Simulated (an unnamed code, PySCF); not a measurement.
In(H)2(Me)(HOMe) (C2H9InO), SMILES CO.[CH3][InH2] (of its parts, which are bonded in the computed structure), neutral, multiplicity 1. Atoms are numbered in the order given.

```xyz
13

In     0.5214    -0.0456     0.4654
H      0.6576    -1.7907     0.4226
H      1.9069     0.8989    -0.0268
C     -1.1174     0.8611     1.5635
H     -1.2478     1.9149     1.2776
H     -0.9180     0.8212     2.6457
H     -2.0595     0.3232     1.3778
C     -1.3629    -0.8855    -2.1612
O     -0.4411     0.0972    -1.7293
H     -1.8235    -0.6006    -3.1207
H     -2.1525    -0.9436    -1.4007
H     -0.8950    -1.8795    -2.2534
H      0.2584     0.2087    -2.3836
```

Geometry optimised at PBE0-D3(BJ)/def2-SVP. The structure was generated by enumeration; whether it is a known compound was not checked. The def2 effective core potentials stand for the cores of In; spin–orbit coupling is left out.

Two levels are set side by side: PBE-D3(BJ)/def2-SVP (unnamed code) and PBE0-D3(BJ)/def2-SVP (unnamed code). Each level has its own optimised geometry; the coordinates shown are those of the second. Frequencies come from the Hessian of PySCF at each geometry. Differences are taken from unrounded values.

| quantity | PBE0-D3(BJ) |
|---|---|
| mean bond length (Å) | 1.421 |
| bond In1–C4 (Å) | 2.171 |
| bond In1–O9 (Å) | 2.401 |
| bond C8–O9 (Å) | 1.415 |
| bond In1–H2 (Å) | 1.751 |
| bond In1–H3 (Å) | 1.748 |
| bond C4–H5 (Å) | 1.100 |
| bond C4–H6 (Å) | 1.101 |
| bond C4–H7 (Å) | 1.101 |
| bond C8–H10 (Å) | 1.102 |
| bond C8–H11 (Å) | 1.098 |
| bond C8–H12 (Å) | 1.103 |
| bond O9–H13 (Å) | 0.964 |
| highest harmonic wavenumber (cm⁻¹) | 3878 |
| mean harmonic wavenumber (cm⁻¹) | 1338 |
| zero-point energy (kcal/mol) | 63.12 |

### Question
What does PBE-D3(BJ) give, and how far is it from PBE0-D3(BJ)? (Estimate from the structure and the level; the computed values follow.)

### Answer

```
quantity                            PBE-D3(BJ)  PBE-D3(BJ) minus PBE0-D3(BJ)
----------------------------------  ----------  ----------------------------
mean bond length (Å)                     1.434                         0.013
bond In1–C4 (Å)                          2.187                         0.016
bond In1–O9 (Å)                          2.433                         0.032
bond C8–O9 (Å)                           1.431                         0.016
bond In1–H2 (Å)                          1.765                         0.014
bond In1–H3 (Å)                          1.761                         0.014
bond C4–H5 (Å)                           1.107                         0.007
bond C4–H6 (Å)                           1.109                         0.008
bond C4–H7 (Å)                           1.108                         0.008
bond C8–H10 (Å)                          1.111                         0.009
bond C8–H11 (Å)                          1.106                         0.008
bond C8–H12 (Å)                          1.112                         0.009
bond O9–H13 (Å)                          0.976                         0.012
highest harmonic wavenumber (cm⁻¹)        3704                          -174
mean harmonic wavenumber (cm⁻¹)           1292                           -46
zero-point energy (kcal/mol)             60.97                         -2.15
```

Exact exchange shortens and stiffens bonds; PBE has none. Differences between two approximate levels are no errors against the true value.
